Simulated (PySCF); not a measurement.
PySCF input for Zn(H)2 cation (H2Zn), SMILES [ZnH2] (connectivity only; charge and spin as stated), charge +1, multiplicity 2, PBE0/def2-TZVPD. Geometry: TPSSh-D3(BJ)/def2-TZVPD. The geometry has at least one imaginary mode, so it is a saddle point at that level. The multiplicity is an assumed one; other spin states were not compared. The isomer is the one that the SMILES or the coordinates give; other isomers of the formula were not compared.

```python
import numpy as np
from pyscf import gto, scf, dft, lo
from pyscf.data import radii
from pyscf.prop.polarizability import uks as pol

mol = gto.M(
    atom='''
    Zn    0.00000000    0.00000000    0.00000000
    H     0.00000000    0.00000000   -1.65126957
    H     0.00000000    0.00000000    1.65126957
    ''',
    basis='def2-TZVPD',
    charge=1,
    spin=1,
    max_memory=1600,
    verbose=4,
)
mf = dft.UKS(mol, xc='pbe0').density_fit(auxbasis='def2-universal-jkfit')
mf.grids.level = 3
mf.conv_tol = 1e-10
mf.max_cycle = 100
mf.kernel()
fine, coarse = mf.grids, dft.Grids(mol).set(level=1).build(with_non0tab=True)
for _ in range(3):  # follow internal instabilities
    mf.grids = coarse
    mo, _, stable, _ = mf.stability(return_status=True, nroots=4)
    mf.grids = fine
    if stable:
        break
    mf.kernel(mf.make_rdm1(mo, mf.mo_occ))
mf.analyze()

# [left out here: the lines that compute and print the populations, bond orders and multipoles]
```

Output:

```
PySCF version 2.14.0

[INPUT] verbose = 4
[INPUT] num. atoms = 3
[INPUT] num. electrons = 31
[INPUT] charge = 1
[INPUT] spin (= nelec alpha-beta = 2S) = 1
[INPUT] symmetry False subgroup None
[INPUT] Mole.unit = angstrom
[INPUT] Symbol           X                Y                Z      unit          X                Y                Z       unit  Magmom
[INPUT]  1 Zn     0.000000000000   0.000000000000   0.000000000000 AA    0.000000000000   0.000000000000   0.000000000000 Bohr   0.0
[INPUT]  2 H      0.000000000000   0.000000000000  -1.651269570000 AA    0.000000000000   0.000000000000  -3.120447245128 Bohr   0.0
[INPUT]  3 H      0.000000000000   0.000000000000   1.651269570000 AA    0.000000000000   0.000000000000   3.120447245128 Bohr   0.0

nuclear repulsion = 19.3882463786092
number of shells = 27
number of NR pGTOs = 120
number of NR cGTOs = 69
basis = def2-TZVPD
ecp = {}


[settings echo left out]
init E= -1779.76505030959
  alpha nocc = 16  HOMO = -0.282262405888974  LUMO = -0.0285401553628275
  beta  nocc = 15  HOMO = -0.342031332535078  LUMO = -0.282262405888974

WARN: HOMO -0.282262405888974 >= LUMO -0.282262405888974

cycle= 1 E= -1779.8416390881  delta_E= -0.0766  |g|= 0.621  |ddm|= 0.795
  alpha nocc = 16  HOMO = -0.664863924326884  LUMO = -0.285274416033465
  beta  nocc = 15  HOMO = -0.658630564699799  LUMO = -0.526279341434058
  HOMO = -0.6586305647  LUMO = -0.526279341434  gap/eV = 3.60146
cycle= 2 E= -1779.7389909714  delta_E= 0.103  |g|= 1.19  |ddm|= 0.724
  alpha nocc = 16  HOMO = -0.64817799606313  LUMO = -0.261187997883445
  beta  nocc = 15  HOMO = -0.621561392592148  LUMO = -0.501540207361285
  HOMO = -0.621561392592  LUMO = -0.501540207361  gap/eV = 3.26594
cycle= 3 E= -1779.92168838601  delta_E= -0.183  |g|= 0.0796  |ddm|= 0.307
  alpha nocc = 16  HOMO = -0.633797116831132  LUMO = -0.248032172285159
  beta  nocc = 15  HOMO = -0.598773808375324  LUMO = -0.475072944861597
  HOMO = -0.598773808375  LUMO = -0.475072944862  gap/eV = 3.36607
cycle= 4 E= -1779.92323620169  delta_E= -0.00155  |g|= 0.0118  |ddm|= 0.0611
  alpha nocc = 16  HOMO = -0.634318810939138  LUMO = -0.248454946639537
  beta  nocc = 15  HOMO = -0.597022887349986  LUMO = -0.469385493674238
  HOMO = -0.59702288735  LUMO = -0.469385493674  gap/eV = 3.47319
cycle= 5 E= -1779.92336607217  delta_E= -0.00013  |g|= 0.00245  |ddm|= 0.0254
  alpha nocc = 16  HOMO = -0.635871974202746  LUMO = -0.248984008367756
  beta  nocc = 15  HOMO = -0.597091626772062  LUMO = -0.468555569500839
  HOMO = -0.597091626772  LUMO = -0.468555569501  gap/eV = 3.49764
cycle= 6 E= -1779.92337911999  delta_E= -1.3e-05  |g|= 0.000382  |ddm|= 0.0102
  alpha nocc = 16  HOMO = -0.635818592768852  LUMO = -0.249113546929481
  beta  nocc = 15  HOMO = -0.597097353737787  LUMO = -0.468319818664732
  HOMO = -0.597097353738  LUMO = -0.468319818665  gap/eV = 3.50422
cycle= 7 E= -1779.92337937002  delta_E= -2.5e-07  |g|= 0.000102  |ddm|= 0.00168
  alpha nocc = 16  HOMO = -0.635823772160384  LUMO = -0.249104858582646
  beta  nocc = 15  HOMO = -0.597094473257065  LUMO = -0.468320655441139
  HOMO = -0.597094473257  LUMO = -0.468320655441  gap/eV = 3.50411
cycle= 8 E= -1779.92337937502  delta_E= -5e-09  |g|= 1.49e-05  |ddm|= 0.000166
  alpha nocc = 16  HOMO = -0.635821908402301  LUMO = -0.249105983428926
  beta  nocc = 15  HOMO = -0.597096667181511  LUMO = -0.468321778860424
  HOMO = -0.597096667182  LUMO = -0.46832177886  gap/eV = 3.50414
cycle= 9 E= -1779.92337937509  delta_E= -6.59e-11  |g|= 8.07e-07  |ddm|= 1.4e-05
  alpha nocc = 16  HOMO = -0.635821922243926  LUMO = -0.249106021185774
  beta  nocc = 15  HOMO = -0.597096576116393  LUMO = -0.468321708857596
  HOMO = -0.597096576116  LUMO = -0.468321708858  gap/eV = 3.50414
Extra cycle  E= -1779.92337937508  delta_E= 2.5e-12  |g|= 1.03e-06  |ddm|= 9.25e-07
converged SCF energy = -1779.92337937508  <S^2> = 0.78835679  2S+1 = 2.0379959
tot grids = 12384
uhf_internal: lowest eigs of H = [0.1522231  0.47992452 0.49362293 0.49364516]
<class 'pyscf.df.df_jk.DFUKS'> wavefunction is stable in the internal stability analysis
**** SCF Summaries ****
Total Energy =                       -1779.923379375083641
Nuclear Repulsion Energy =              19.388246378609161
One-electron Energy =                -2512.310130928042781
Two-electron Energy =                  712.998505174349930
Two-electron Coulomb Energy =          784.300521526630178
DFT Exchange-Correlation Energy =      -71.302016352280205
HOMO-LUMO gap [eV] =                     3.504142622653389
**** MO energy ****
                             alpha | beta                alpha | beta
MO #1   energy= -347.913358706846  | -347.913283812687  occ= 1 | 1
MO #2   energy= -42.6512454944537  | -42.6512017940906  occ= 1 | 1
MO #3   energy= -37.5924468365305  | -37.5922946570173  occ= 1 | 1
MO #4   energy= -37.5924468365304  | -37.5922946570172  occ= 1 | 1
MO #5   energy= -37.5913241378197  | -37.5902371715768  occ= 1 | 1
[...]
MO #54  energy= 2.10363195274496   | 2.10135879360857   occ= 0 | 0
MO #55  energy= 2.46911372466425   | 2.54550193168506   occ= 0 | 0
MO #56  energy= 2.57305709320333   | 2.61938480896555   occ= 0 | 0
MO #57  energy= 3.67693380850891   | 3.67938876687169   occ= 0 | 0
MO #58  energy= 4.5155204206597    | 4.51340581303685   occ= 0 | 0
MO #59  energy= 4.51552061312962   | 4.51340598236198   occ= 0 | 0
MO #60  energy= 4.61309249227467   | 4.61409877435813   occ= 0 | 0
MO #61  energy= 4.61309249227468   | 4.61409877435815   occ= 0 | 0
MO #62  energy= 4.87265465262264   | 4.87700906106153   occ= 0 | 0
MO #63  energy= 6.22826585932719   | 6.22804363676655   occ= 0 | 0
MO #64  energy= 6.2282658593272    | 6.22804363676655   occ= 0 | 0
MO #65  energy= 6.22945743291584   | 6.22915508215021   occ= 0 | 0
MO #66  energy= 6.22945762225302   | 6.22915527041101   occ= 0 | 0
MO #67  energy= 6.23123418874982   | 6.23122509721566   occ= 0 | 0
MO #68  energy= 6.23123418874983   | 6.23122509721566   occ= 0 | 0
MO #69  energy= 6.28113544500369   | 6.28192081147974   occ= 0 | 0

To work with the spin densities directly, `use mulliken_meta_spin()` only printing them here.

 ** Mulliken spin pop alpha/beta on meta-lowdin orthogonal AOs **
 ** Mulliken Spin Density (per AO)  **
spin_pop of  0 Zn 1s       -0.00000
spin_pop of  0 Zn 2s       -0.00000
spin_pop of  0 Zn 3s       -0.00002
spin_pop of  0 Zn 4s       -0.19077
spin_pop of  0 Zn 5s       -0.00217
spin_pop of  0 Zn 6s       -0.00013
spin_pop of  0 Zn 2px       0.00000
spin_pop of  0 Zn 2py       0.00000
spin_pop of  0 Zn 2pz       0.00000
spin_pop of  0 Zn 3px       0.00000
spin_pop of  0 Zn 3py       0.00000
spin_pop of  0 Zn 3pz       0.00002
spin_pop of  0 Zn 4px      -0.00000
spin_pop of  0 Zn 4py      -0.00000
spin_pop of  0 Zn 4pz       0.01368
spin_pop of  0 Zn 5px      -0.00000
spin_pop of  0 Zn 5py      -0.00000
spin_pop of  0 Zn 5pz       0.01589
spin_pop of  0 Zn 6px      -0.00000
spin_pop of  0 Zn 6py      -0.00000
spin_pop of  0 Zn 6pz       0.00046
spin_pop of  0 Zn 7px       0.00000
spin_pop of  0 Zn 7py       0.00000
spin_pop of  0 Zn 7pz       0.00000
spin_pop of  0 Zn 3dxy      0.00005
spin_pop of  0 Zn 3dyz     -0.00019
spin_pop of  0 Zn 3dz^2    -0.00042
spin_pop of  0 Zn 3dxz     -0.00019
spin_pop of  0 Zn 3dx2-y2    0.00005
spin_pop of  0 Zn 4dxy     -0.00001
spin_pop of  0 Zn 4dyz      0.00003
spin_pop of  0 Zn 4dz^2     0.00069
spin_pop of  0 Zn 4dxz      0.00003
spin_pop of  0 Zn 4dx2-y2   -0.00001
spin_pop of  0 Zn 5dxy     -0.00003
spin_pop of  0 Zn 5dyz      0.00009
spin_pop of  0 Zn 5dz^2     0.00014
spin_pop of  0 Zn 5dxz      0.00009
spin_pop of  0 Zn 5dx2-y2   -0.00003
spin_pop of  0 Zn 6dxy     -0.00000
spin_pop of  0 Zn 6dyz     -0.00001
spin_pop of  0 Zn 6dz^2     0.00008
spin_pop of  0 Zn 6dxz     -0.00001
spin_pop of  0 Zn 6dx2-y2   -0.00000
spin_pop of  0 Zn 4f-3      0.00000
spin_pop of  0 Zn 4f-2     -0.00000
spin_pop of  0 Zn 4f-1     -0.00000
spin_pop of  0 Zn 4f+0      0.00000
spin_pop of  0 Zn 4f+1     -0.00000
spin_pop of  0 Zn 4f+2     -0.00000
spin_pop of  0 Zn 4f+3      0.00000
spin_pop of  1 H 1s        0.57365
spin_pop of  1 H 2s        0.00082
spin_pop of  1 H 3s        0.00144
spin_pop of  1 H 2px       0.00004
spin_pop of  1 H 2py       0.00004
spin_pop of  1 H 2pz       0.00536
spin_pop of  1 H 3px      -0.00000
spin_pop of  1 H 3py      -0.00000
spin_pop of  1 H 3pz       0.00000
spin_pop of  2 H 1s        0.57365
spin_pop of  2 H 2s        0.00082
spin_pop of  2 H 3s        0.00144
spin_pop of  2 H 2px       0.00004
spin_pop of  2 H 2py       0.00004
spin_pop of  2 H 2pz       0.00536
spin_pop of  2 H 3px      -0.00000
spin_pop of  2 H 3py      -0.00000
spin_pop of  2 H 3pz       0.00000
 ** Mulliken Spin Density (per atom)  **
spin density of  0 Zn =     -0.16272
spin density of  1 H =      0.58136
spin density of  2 H =      0.58136
 ** Mulliken pop alpha/beta on meta-lowdin orthogonal AOs **
 ** Mulliken pop       alpha | beta **
pop of  0 Zn 1s        0.99999 | 0.99999
pop of  0 Zn 2s        0.99987 | 0.99988
pop of  0 Zn 3s        0.99964 | 0.99965
pop of  0 Zn 4s        0.41553 | 0.60630
pop of  0 Zn 5s        0.01144 | 0.01361
pop of  0 Zn 6s        0.00116 | 0.00128
pop of  0 Zn 2px       0.99998 | 0.99998
pop of  0 Zn 2py       0.99998 | 0.99998
pop of  0 Zn 2pz       0.99998 | 0.99998
pop of  0 Zn 3px       0.99997 | 0.99997
pop of  0 Zn 3py       0.99997 | 0.99997
pop of  0 Zn 3pz       0.99997 | 0.99995
pop of  0 Zn 4px       0.00000 | 0.00000
pop of  0 Zn 4py       0.00000 | 0.00000
pop of  0 Zn 4pz       0.01368 | 0.00000
pop of  0 Zn 5px       0.00002 | 0.00003
pop of  0 Zn 5py       0.00002 | 0.00003
pop of  0 Zn 5pz       0.01592 | 0.00003
pop of  0 Zn 6px       0.00002 | 0.00002
pop of  0 Zn 6py       0.00002 | 0.00002
pop of  0 Zn 6pz       0.00048 | 0.00002
pop of  0 Zn 7px       0.00000 | 0.00000
pop of  0 Zn 7py       0.00000 | 0.00000
pop of  0 Zn 7pz       0.00000 | 0.00000
pop of  0 Zn 3dxy      0.99978 | 0.99974
pop of  0 Zn 3dyz      0.99924 | 0.99943
pop of  0 Zn 3dz^2     0.98330 | 0.98371
pop of  0 Zn 3dxz      0.99924 | 0.99943
pop of  0 Zn 3dx2-y2    0.99978 | 0.99974
pop of  0 Zn 4dxy      0.00001 | 0.00002
pop of  0 Zn 4dyz      0.00011 | 0.00009
pop of  0 Zn 4dz^2     0.00188 | 0.00119
pop of  0 Zn 4dxz      0.00011 | 0.00009
pop of  0 Zn 4dx2-y2    0.00001 | 0.00002
pop of  0 Zn 5dxy      0.00019 | 0.00022
pop of  0 Zn 5dyz      0.00042 | 0.00033
pop of  0 Zn 5dz^2     0.00091 | 0.00077
pop of  0 Zn 5dxz      0.00042 | 0.00033
pop of  0 Zn 5dx2-y2    0.00019 | 0.00022
pop of  0 Zn 6dxy      0.00002 | 0.00002
pop of  0 Zn 6dyz      0.00001 | 0.00002
pop of  0 Zn 6dz^2     0.00039 | 0.00031
pop of  0 Zn 6dxz      0.00001 | 0.00002
pop of  0 Zn 6dx2-y2    0.00002 | 0.00002
pop of  0 Zn 4f-3      0.00000 | 0.00000
pop of  0 Zn 4f-2      0.00000 | 0.00000
pop of  0 Zn 4f-1      0.00000 | 0.00000
pop of  0 Zn 4f+0      0.00000 | 0.00000
pop of  0 Zn 4f+1      0.00000 | 0.00000
pop of  0 Zn 4f+2      0.00000 | 0.00000
pop of  0 Zn 4f+3      0.00000 | 0.00000
pop of  1 H 1s        0.76803 | 0.19438
pop of  1 H 2s        0.00214 | 0.00132
pop of  1 H 3s        0.00144 | 0.00001
pop of  1 H 2px       0.00011 | 0.00006
pop of  1 H 2py       0.00011 | 0.00006
pop of  1 H 2pz       0.00631 | 0.00095
pop of  1 H 3px       0.00000 | 0.00000
pop of  1 H 3py       0.00000 | 0.00000
pop of  1 H 3pz       0.00001 | 0.00000
pop of  2 H 1s        0.76803 | 0.19438
pop of  2 H 2s        0.00214 | 0.00132
pop of  2 H 3s        0.00144 | 0.00001
pop of  2 H 2px       0.00011 | 0.00006
pop of  2 H 2py       0.00011 | 0.00006
pop of  2 H 2pz       0.00631 | 0.00095
pop of  2 H 3px       0.00000 | 0.00000
pop of  2 H 3py       0.00000 | 0.00000
pop of  2 H 3pz       0.00001 | 0.00000
In total            16.00000 | 15.00000
 [note: PySCF takes these on meta-Lowdin orbitals]
 ** Mulliken atomic charges   ( Nelec_alpha | Nelec_beta ) **
charge of  0Zn =      0.94988  (    14.44370     14.60642 )
charge of  1H =      0.02506  (     0.77815      0.19679 )
charge of  2H =      0.02506  (     0.77815      0.19679 )

WARN: System has nonzero charge 1; the dipole moment is origin-dependent.
Location of origin: [0. 0. 0.]

Dipole moment(X, Y, Z, Debye): -0.00000,  0.00000,  0.00000
Mulliken charges [0.3883 0.3059 0.3059] spin [0.1069 0.4466 0.4466]
lowdin charges [0.8861 0.0569 0.0569] spin [0.2336 0.3832 0.3832]
meta_lowdin charges [0.9499 0.0251 0.0251] spin [-0.1627  0.5814  0.5814]
bond order Zn1-H2: Mayer 0.649, Wiberg (Lowdin) 0.763
bond order Zn1-H3: Mayer 0.649, Wiberg (Lowdin) 0.763
bond order H2-H3: Mayer 0.061, Wiberg (Lowdin) 0.194
dipole / D [-0.  0.  0.] traceless quadrupole (Buckingham) / D A [[-1.9058  0.      0.    ]
 [ 0.     -1.9058 -0.    ]
 [ 0.     -0.      3.8115]]
ESP charges [0.7594 0.1203 0.1203]
Isotropic polarizability 34.5018555846
Polarizability anisotropy 51.3010541502
```

Self-consistency was reached.
